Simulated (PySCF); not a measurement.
Magnetic shielding above rings: a mixed set.

Probes without a nucleus sit at each ring's centroid and 1 Å off its mean plane on both sides; NICS is minus the shielding there, NICSzz its component along the normal. Level: GIAO PBE0/pcSseg-1 (PySCF, non-relativistic, gas phase) on the GFN2-xTB geometries, one conformer each. Atom numbers follow the mapped SMILES.

Problem. Order these rings by mean NICS(1)zz, lowest (most negative) first (ppm).
A. ring P4–C5–C7 in `[CH3:1][C:2]#[C:3][P@@H+:4]1[C@@H:5]([CH3:6])[C@@H:7]1[CH2:8][CH3:9]` (charge +1)
B. ring C1–C2–C3–N4–N5–C6 in `[cH:1]1[cH:2][cH:3][n:4][n:5][cH:6]1`
C. ring P4–C5–C6–C8–C10 in `[CH3:1][C:2](=[O:3])[p:4]1[cH:5][c:6]([F:7])[c:8]([F:9])[cH:10]1`
D. ring C3–C4–P5 in `[CH2:1]=[CH:2][C@@H:3]1[CH2:4][P@H+:5]1[CH2:6][OH:7]` (charge +1)
E. ring C4–C5–C6 in `[N:1]#[C:2]/[CH:3]=[C:4]1[CH:5]=[C:6]\1[CH2:7][CH2:8][Cl:9]`
F. ring P4–C5–C6–C7–C8 in `[CH:1]#[C:2][CH2:3][P@@H+:4]1[CH2:5][CH2:6][CH2:7][C@H:8]1[CH3:9]` (charge +1)
G. ring C4–C5–N6–N7–N8 in `[CH3:1][C:2](=[O:3])[c:4]1[cH:5][n:6][n:7][n:8]1[SiH:9]([CH3:10])[CH3:11]`

Solution. G (-32.1), B (-29.0), D (-20.9), A (-16.5), E (-14.8), C (-9.9), F (-3.0).

```csv
SMILES,ring,NICS(0),NICS(1),NICS(1)zz,HOMA,rms pucker (Å),ring atoms with four or more neighbours
CC(=O)c1cnnn1[SiH](C)C,5-membered ring with 3 N; formal bonds all aromatic,-11.2,-13.2,-32.1,0.97,0.00,0
c1ccnnc1,6-membered ring with 2 N; formal bonds all aromatic,-5.4,-11.5,-29.0,0.98,0.00,0
C=C[C@@H]1C[P@H+]1CO,3-membered ring with P; formal bonds all single,-33.6,-8.1,-20.9,–,0.00,3
CC#C[P@@H+]1[C@@H](C)[C@@H]1CC,3-membered ring with P; formal bonds all single,-31.6,-8.2,-16.5,–,0.00,3
N#C/C=C1C=C\1CCCl,"3-membered carbocycle; formal bonds 1 double, 2 single",-25.0,-9.7,-14.8,0.23,0.00,0
CC(=O)p1cc(F)c(F)c1,5-membered ring with P; bonds drawn aromatic by RDKit's count,-9.0,-6.0,-9.9,0.23,0.05,0
C#CC[P@@H+]1CCC[C@H]1C,5-membered ring with P; formal bonds all single,-6.1,-4.6,-3.0,–,0.20,5
```

NICS(0) gives another order. The isotropic NICS(1) gives another order. Over the 4 rings with a HOMA value its correlation coefficient with NICS(1)zz is -0.97. HOMA uses Krygowski's 1993 parameters; it is left out where a ring has a four-coordinate atom, a triple bond, no multiple bond or a kind of bond without parameters. NICS(1) and NICS(1)zz are means over the two faces.

Run times: 7 timed runs behind this (PBE0/pcSseg-1 NMR shielding; inputs of 10 to 23 atoms) took 8.4 s to 1.9 min of wall time each (median 40 s), on one thread of Arm Neoverse N1 or Arm Neoverse V2 (where recorded). Some hosts were shared with other jobs, which can slow a run.
